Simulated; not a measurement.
Valence configurations of Np III (all share [Rn]). Calculated with a radial shooting solver on a logarithmic mesh with Libxc functionals: scalar-relativistic Kohn-Sham, PBE, spin-polarised, spherical densities, finite nucleus; open shells are filled with parallel spins first (spin-orbit coupling, left out, can overturn this in heavy ions); Fermi nuclear charge, rms radius 5.7436 fm. Energies are relative to 5f5; eigenvalues in eV for spin up.

| valence | E (eV) | moment (Bohr magnetons) | e(5f) | e(6d) | e(7p) | e(7s) |
|---|---|---|---|---|---|---|
| 5f5 | 0.000 | 5 | -15.257 | - | - | - |
| 5f4.5 7s0.5 | 0.679 | 5 | -17.563 | - | - | -15.522 |
| 5f4.5 6d0.5 | 1.109 | 5 | -16.823 | -14.205 | - | - |
| 5f4 7s1 | 2.107 | 5 | -20.006 | - | - | -16.426 |
| 5f4 6d1 | 2.677 | 5 | -18.449 | -14.890 | - | - |
| 5f3 6d2 | 7.287 | 5 | -21.840 | -16.259 | - | - |
| 5f4 7p1 | 7.339 | 5 | -21.296 | - | -11.948 | - |
| 5f3.5 6d0.5 7p1 | 9.848 | 5 | -23.037 | -17.564 | -12.179 | - |
| 5f2.5 6d2.5 | 10.374 | 5 | -23.589 | -16.933 | - | - |
| 5f1.5 6d3.5 | 18.209 | 5 | -27.164 | -18.255 | - | - |

NIST lists [Rn] 5f5 as the ground configuration; this level of theory agrees among the configurations tried. The energies are those of spherical high-spin densities, not of single terms.

Cost: 10 timed runs behind this needed 0.34 to 0.38 s of wall time each (median 0.35 s), on one thread (processor not recorded).
